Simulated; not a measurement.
Reactions of C2H7BOS (`CCB(O)S`).

Computed with an electronic-structure code on PBE0-D4/def2-TZVP structures; ΔE is electronic, products minus reactants. CCSD(T)/CBS is the MP2 limit (def2-TZVPP, def2-QZVPP) plus CCSD(T) − MP2 in def2-TZVPP, frozen cores. This one scheme is used for every species. Functionals use def2-TZVPP. Triplets are unrestricted, without spin–orbit coupling. def2 core potentials past Kr. For Sn outer-core shells are correlated without core-valence functions, which leaves a few kJ/mol of doubt a bond. Each species was taken in one conformer, which may not be the lowest.

```json
{"reaction": "`CCB(O)S` + `C[NH][SnH]([F])[Cl]` → `CC[N](C)[SnH]([F])[Cl]` + `OBS`", "ωB97M-V (kJ/mol)": "58", "HF/CBS(def2) (kJ/mol)": "66", "B2PLYP (kJ/mol)": "59", "CCSD/CBS(def2) (kJ/mol)": "56", "CCSD(T)/CBS(def2) (kJ/mol)": "54"}
{"reaction": "`CCB(O)S` → `[CH2]` (triplet) + `CB(O)S`", "ωB97M-V (kJ/mol)": "429", "HF/CBS(def2) (kJ/mol)": "279", "B2PLYP (kJ/mol)": "416", "CCSD/CBS(def2) (kJ/mol)": "416", "CCSD(T)/CBS(def2) (kJ/mol)": "427"}
{"reaction": "`CCB(O)S` + `[SiH]S` → `C[Si]S` + `CB(O)S`", "ωB97M-V (kJ/mol)": "-50", "HF/CBS(def2) (kJ/mol)": "-44", "B2PLYP (kJ/mol)": "-50", "CCSD/CBS(def2) (kJ/mol)": "-48", "CCSD(T)/CBS(def2) (kJ/mol)": "-49"}
{"reaction": "`CCB(O)S` + CH₃OH → `CCB(O)OC` + H₂S", "ωB97M-V (kJ/mol)": "-68", "HF/CBS(def2) (kJ/mol)": "-77", "B2PLYP (kJ/mol)": "-67", "CCSD/CBS(def2) (kJ/mol)": "-67", "CCSD(T)/CBS(def2) (kJ/mol)": "-65"}
{"reaction": "`CCB(O)S` + CH₃OH → `COB(O)S` + `CC`", "ωB97M-V (kJ/mol)": "-128", "HF/CBS(def2) (kJ/mol)": "-141", "B2PLYP (kJ/mol)": "-132", "CCSD/CBS(def2) (kJ/mol)": "-127", "CCSD(T)/CBS(def2) (kJ/mol)": "-126"}
{"reaction": "`CCB(O)S` + H₂ → `CCBS` + H₂O", "ωB97M-V (kJ/mol)": "104", "HF/CBS(def2) (kJ/mol)": "90", "B2PLYP (kJ/mol)": "100", "CCSD/CBS(def2) (kJ/mol)": "95", "CCSD(T)/CBS(def2) (kJ/mol)": "98"}
{"reaction": "`CCB(O)S` + H₂O → `OB(O)S` + `CC`", "ωB97M-V (kJ/mol)": "-118", "HF/CBS(def2) (kJ/mol)": "-138", "B2PLYP (kJ/mol)": "-124", "CCSD/CBS(def2) (kJ/mol)": "-114", "CCSD(T)/CBS(def2) (kJ/mol)": "-112"}
{"reaction": "`CCB(O)S` + `O[SiH3]` → `CCB(S)O[SiH3]` + H₂O", "ωB97M-V (kJ/mol)": "1", "HF/CBS(def2) (kJ/mol)": "1", "B2PLYP (kJ/mol)": "3", "CCSD/CBS(def2) (kJ/mol)": "-4", "CCSD(T)/CBS(def2) (kJ/mol)": "-5"}
```

Largest T1 diagnostic: 0.016, for `[SiH]S`.

Wall times of runs on species here (2 to 16 atoms): PBE0-D4/def2-TZVPP single point (19 runs), 0.05 to 6.5 s each on 2 to 4 threads, plus one NVIDIA H100 GPU for 3 of the runs; wB97M-V/def2-TZVPP single point (19 runs), 0.15 to 18 s each on 2 to 4 threads, plus one NVIDIA H100 GPU for 3 of the runs; PBE0-D4/def2-TZVP relaxation (19 runs), 0.15 to 52 s each on 2 to 4 threads, plus one NVIDIA H100 GPU for 4 of the runs; PBE0-D4/def2-TZVP vibrational analysis (16 runs), 0.15 s to 4.3 min each on 2 to 4 threads, plus one NVIDIA H100 GPU for one of the runs. They ran on various AMD EPYC and Arm Neoverse processors (where recorded). Some hosts and some GPUs were shared with other jobs. The program was a development build.
